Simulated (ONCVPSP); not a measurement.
**LDA (Perdew-Wang 92) ONCV dataset for americium, fully relativistic all-electron reference.**

```json
{
  "Element": "americium (Am)",
  "Generator": "ONCVPSP 4.0.1",
  "Type": "optimised norm-conserving Vanderbilt (ONCV)",
  "Functional": "LDA (Perdew-Wang 92)",
  "Relativity": "fully relativistic",
  "Frozen core": "[Xe] 4f14 5d10 5f6",
  "Valence charge": "11",
  "Reference configuration": "6s2 6p6 6d1 (charge +2)",
  "Partial waves": "6s: rc 1.40 bohr, ncon 4, nbas 7, qcut 4.8 1/bohr, 2 projectors, debl 1.3 Ha; 6p: rc 2.50 bohr, ncon 4, nbas 7, qcut 6.9 1/bohr, 1 projector; 6d: rc 3.60 bohr, ncon 4, nbas 9, qcut 5.1 1/bohr, 2 projectors, debl 2.5 Ha",
  "Local potential": "polynomial inside 1.05 bohr (lpopt 3, dvloc0 -1 Ha)",
  "Core correction": "none"
}
```

Open shells are filled in proportion to 2j + 1.

All-electron outer shells of the reference configuration (LDA (PZ), scalar-relativistic, ld1.x):

| shell | level (eV) | outermost node (bohr) | outermost maximum (bohr) |
| --- | --- | --- | --- |
| 6p | -39.24 | 0.83 | 1.50 |
| 5f | -19.89 | 0.41 | 0.95 |
| 6d | -14.74 | 1.00 | 2.16 |

**Question.** Is a potential produced?

**Answer.** No. ONCVPSP 4.0.1 stopped with "ERROR pspot: first pseudo wave function has node, program will stop": the optimised pseudo-wave of the first projector has a node, so the radial equation cannot be inverted for a potential. It happened in the s channel.

Cost: the ONCVPSP run behind this lasted 0.34 s of wall time on one thread (processor not recorded).
